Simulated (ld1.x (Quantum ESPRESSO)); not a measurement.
# Building the TM potential for nobelium (No) (PBEsol, scalar-relativistic).

```
Element                 : No
Generator               : ld1.x (Quantum ESPRESSO) 7.5
Type                    : norm-conserving Troullier–Martins (Kleinman–Bylander form)
Functional              : PBEsol
Relativity              : scalar-relativistic
Frozen core             : [Xe] 4f14 5d10
Valence charge          : 24
Reference configuration : 5f13 6s2 6p6 6d1 7s2 7p0
Partial waves           : 6p (bound): rc 2.10 bohr; 6d (bound): rc 3.85 bohr; 5f (bound): rc 1.00 bohr; 6s (bound): rc 1.20 bohr
Local potential         : the s channel
Core correction         : a·sin(br)/r model core inside 0.95 bohr
```

Occupied shells without a wave of their own: 7s. They enter only through the test configuration that unscreens the potential, and ld1.x also counts them in the model core charge.

Poles of the logarithmic derivatives, all-electron (AE) and pseudo (PS). s: poles at 0.0, 3.2 (AE) and 0.0, 3.2 (PS) Ry. p: poles at 1.0, 4.6 (AE) and 0.9, 4.3 (PS) Ry. d: poles at 0.1, 2.5 (AE) and 0.1, 2.6 (PS) Ry. f: poles at 1.8, 4.8 (AE) and 1.8, 4.8 (PS) Ry. Test radius 4.18 bohr.

- Cutoffs needed: 230 Ry and over 300 Ry (the cutoffs (Ry, on a coarse ladder) from which the occupation-weighted sum of valence levels, in a spherical-Bessel basis at the reference potential, stays within 10 and 1 mRy of its value at 400 Ry)
- Ghost test: no extra level below or beside the all-electron valence levels (p, d, f, s tested) (spherical-Bessel basis up to 400 Ry, 20 bohr box)
- Largest excitation error: -1160 meV (all-electron minus pseudo) for 5f14 6s2 6p6 6d0 7s0 7p0, out of 7 test configurations

ld1.x takes every shell without a wave as core, so the model core holds the 7s electrons as well and exchange and correlation see them twice. This cancels in the reference configuration, but the file is broken for other ones, and its errors say nothing about a proper core correction.

The run behind this took 2.8 s (wall time) on one thread (processor not recorded).
